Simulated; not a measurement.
Isolated molecules relaxed with PBE0-D4/def2-TZVP; ΔE leaves out vibrations. CCSD(T)/CBS is the MP2 limit (def2-TZVPP, def2-QZVPP) plus CCSD(T) − MP2 in def2-TZVPP, frozen cores. DFT in def2-TZVPP. B3LYP here is the variant with VWN-RPA as its local correlation; programs differ in this. For Ge outer-core shells are correlated without core-valence functions, which leaves a few kJ/mol of doubt a bond. Scalar relativity is left out up to krypton. One conformer a species, not always the lowest. Close contacts that the SMILES don't draw, and that count in the energies: H···B 1.31 Å in `B[Si](B)(C)[SiH3]`.

Consider the cleavage of the B–Si bond: `B[Si](B)(C)[SiH3]` + `C=C[NH][GeH3]` → `B[N]([GeH3])C=C` + `B[SiH](C)[SiH3]`.

**Question.** Is it downhill or uphill in electronic energy at CCSD(T)/CBS, and by how much? (Estimate.)

**Answer.** The calculation gave: Downhill: ΔE = -130.7 kJ/mol.

**Question.** What do these levels give: PBE-D4, r2SCAN-D4, B3LYP-D4, ωB97X-V, ωB97M-V, B2PLYP, HF/def2-TZVPP, MP2/def2-TZVPP, CCSD(T)/def2-TZVPP, HF/def2-QZVPP, MP2/def2-QZVPP, CCSD/CBS(def2)? (Best estimate.)

**Answer.** The program gave: PBE-D4 -70.8, r2SCAN-D4 -92.9, B3LYP-D4 -138.5, ωB97X-V -133.6, ωB97M-V -121.1, B2PLYP -138.4, HF/def2-TZVPP -251.8, MP2/def2-TZVPP -118.5, CCSD(T)/def2-TZVPP -135.4, HF/def2-QZVPP -251.7, MP2/def2-QZVPP -115.8, CCSD/CBS(def2) -149.3 kJ/mol.

Largest T1 diagnostic among the species: 0.013.

From PBE to PBE0 (25 % exact exchange), in def2-TZVPP and without D4, ΔE moves by −20.2 kJ/mol. In def2-TZVPP, CCSD(T) changes the Hartree–Fock value by +116.4 kJ/mol (the triples alone add +18.6 kJ/mol) and MP2 changes it by +133.3 kJ/mol.

Wall times of runs on species here (11 to 15 atoms): PBE-D4/def2-TZVPP single point (4 runs), 2.3 to 9.5 s each on 2 to 4 threads, plus one NVIDIA H100 GPU for one of the runs; PBE0-D4/def2-TZVP vibrational analysis (3 runs), 2.2 to 3.2 min each on 4 threads. They ran on AMD EPYC 7R13 or Arm Neoverse V1 (where recorded). Some hosts and some GPUs were shared, and the program was a development build.
